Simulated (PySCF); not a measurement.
Cm⁸⁷⁺: ionisation energy

Cm⁸⁷⁺ [He] 2s2 2p5 [2p1/2^2 2p3/2^3, M_J = 3/2] → Cm⁸⁸⁺ [He] 2s2 2p4 [2p1/2^2 2p3/2^2, M_J = 2], as a difference of total energies. Computed with PySCF 2.14 in an uncontracted even-tempered set (16 s from 88 bohr⁻², ratio 2.4; 14 p from 110 bohr⁻², ratio 2.4; 5 d from 380 bohr⁻², ratio 2.6; 4 f from 570 bohr⁻², ratio 2.6), with the two-component X2C-1e Hamiltonian. Correlated levels: nothing frozen; the 26 highest virtual spinors dropped. "Screened" scales the spin-orbit matrix elements by Boettger's factors to mimic the two-electron term; Breit and QED terms are absent.

```tsv
method	ionisation energy (eV)
GHF (spin-free)	29466.8
GMP2 (spin-free)	29468.7
GHF (screened spin-orbit)	28223.4
GMP2 (screened spin-orbit)	28225.2
```

For this ion Breit and QED terms and the two-electron picture change, all absent here, outweigh the correlation shift from GHF to GMP2.

The spin-free rows relax to the high-spin LS determinant and lack the spin-orbit shift.

The labels give the starting determinants; with spin-orbit coupling the two ends relaxed to ⟨J²⟩ = 3.75, ⟨L²⟩ = 2.09, ⟨S²⟩ = 0.84 and ⟨J²⟩ = 6.00, ⟨L²⟩ = 3.37, ⟨S²⟩ = 1.40.

For comparison: 28180 ± 250 eV (theoretical estimate listed by NIST; NIST Atomic Spectra Database, ionization energies).
